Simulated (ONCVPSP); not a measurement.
## uranium: ONCV pseudisation with PBE, scalar-relativistic reference atom.

ONCVPSP 4.0.1 input, shortened (lines: element, Z, core and valence counts, functional; n l f; lmax; l rc ep ncon nbas qcut; lloc lpopt rc5 dvloc0; l nproj debl; icmod fcfact rcfact), PBE, scalar-relativistic:

```
  U 92.00   13    5        4      upf
    1    0    2.00
    2    0    2.00
    2    1    6.00
    3    0    2.00
    3    1    6.00
    3    2   10.00
    4    0    2.00
    4    1    6.00
    4    2   10.00
    4    3   14.00
    5    0    2.00
    5    1    6.00
    5    2   10.00
    5    3    3.00
    6    0    2.00
    6    1    6.00
    6    2    1.00
    7    0    2.00
    3
    0    2.50    0.00    4    8    3.60
    1    2.85    0.00    4    8    5.10
    2    3.45    0.00    4    8    5.50
    3    1.75    0.00    4    9   11.60
    4    1    1.30    0.00
    0    2    2.50
    1    2    3.20
    2    2    1.50
    3    2    0.90
    3    6.00    1.60
```

* Cutoffs needed: 43 Ha and 50 Ha (the cutoffs (Ha) at which the residual kinetic energy of the hardest occupied pseudo-wave falls to 1 and 0.1 mHa per electron)
* Ghost test: ghosts flagged at negative energy: s at -24.1 eV; GHOST(+) flagged for p at 84.5 eV, d at 103.2 eV; a true bound ghost makes a file unfit for plane-wave use
* Configuration tests: 1 of 4 tests not solved or not reliable
* rms error of d²Exc/dni dnj: 5.51 mHa without and 2.78 mHa with the model core

Time and hardware: the ONCVPSP run behind this took 6.3 s of wall time on one thread (processor not recorded).
